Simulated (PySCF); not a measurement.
# Levels of Ac⁶⁰⁺ from EOM-EA-GCCSD

Reference: closed-shell Ac⁶¹⁺, [Ar] 3d10; one electron is added. Calculated with PySCF 2.14, two-component X2C-1e with screened spin-orbit coupling, an even-tempered Gaussian basis (17 s from 6.8 bohr⁻², ratio 2.6; 15 p from 8.8 bohr⁻², ratio 2.6; 10 d from 8.8 bohr⁻², ratio 2.6; 5 f from 9 bohr⁻², ratio 2.8); frozen [Ar]; the 96 highest virtual spinors dropped; of the others 70 kept and the rest restored at second order. No Breit or QED terms. Binding energies in eV.

```csv
level,Koopmans
4s1/2,4170.7
4p1/2,4032.7
4p3/2,3753.5
```

(1) How does correlation move these levels?

For comparison, the ionisation energy of Ac⁶⁰⁺ is 4175 ± 4 eV (semi-empirical (NIST evaluation); NIST Atomic Spectra Database, ionization energies).

Results:

(1) 4s1/2: second order 4172.3, EOM-CCSD 4172.3; 4p1/2: second order 4034.3, EOM-CCSD 4034.3; 4p3/2: second order 3754.8, EOM-CCSD 3754.8.

Time and hardware: the PySCF run behind this took 13 s of wall time on one thread of Arm Neoverse V1. The host was shared with other jobs, which can slow a run. Work shared with other runs, such as the integrals, isn't counted.
